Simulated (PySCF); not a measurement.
I$_{3}$Si (SMILES I[Si](I)I), doublet, at a GFN2-xTB geometry (all electrons, no relativity); HF/STO-3G run with PySCF.

This input is right and runs as meant.

Here is a job for PySCF.
```python
from pyscf import gto, scf

mol = gto.Mole()
mol.atom = '''
    I    -1.93127252   -1.33453319   -0.03701836
    Si    0.01593701   -0.00484828    0.77588505
    I     2.11920502   -1.00358043   -0.11814888
    I    -0.19214227    2.33939430   -0.04978353
'''
mol.basis = 'sto-3g'
mol.spin = 1
mol.verbose = 4
mol.build()

mf = scf.UHF(mol)
mf.kernel()
```

It converges to -20837.78595 Eh.

Edit:
```diff
 '''
-mol.basis = 'sto-3g'
+mol.basis = '6-31g*'
 mol.spin = 1
```

Question: What happens when this is run?

Answer: 6-31G* has no functions for one of the elements. The program stops before any SCF cycle: `pyscf.lib.exceptions.BasisNotFoundError: Basis set not found for I in 6-31g*`.

Edit:
```diff
-    I    -0.19214227    2.33939430   -0.04978353
+I    -0.04648677    0.69842449    0.52818448
 '''
```

Question: Predict the outcome of the edited job.

Answer: Atom 4 was placed far too close to atom 2. The run ends without an error, but with the wrong result: -20820.88884 Eh against -20837.78595 Eh for the correct input (16.90 Eh). Signs: nuclear repulsion 2256.10 Eh in place of 1569.37 Eh; <S^2> 0.84 in place of 0.76.

Edit:
```diff
 mf = scf.UHF(mol)
+mf.max_cycles = 200
+mf.conv_tol = 1e-2
 mf.kernel()
```

Question: What happens when this is run?

Answer: mf.max_cycles is no attribute (max_cycle is), and conv_tol is loose. The run ends without an error, but with the wrong result: -20837.78536 Eh against -20837.78595 Eh for the correct input (0.369 kcal/mol).

Edit:
```diff
-    I    -0.19214227    2.33939430   -0.04978353
+I    -0.19214227    2.33939430
 '''
```

Question: Predict the outcome of the edited job.

Answer: The z coordinate of atom 4 was lost. The program stops before any SCF cycle: `ValueError: Coordinates error in I    -0.19214227    2.33939430`.
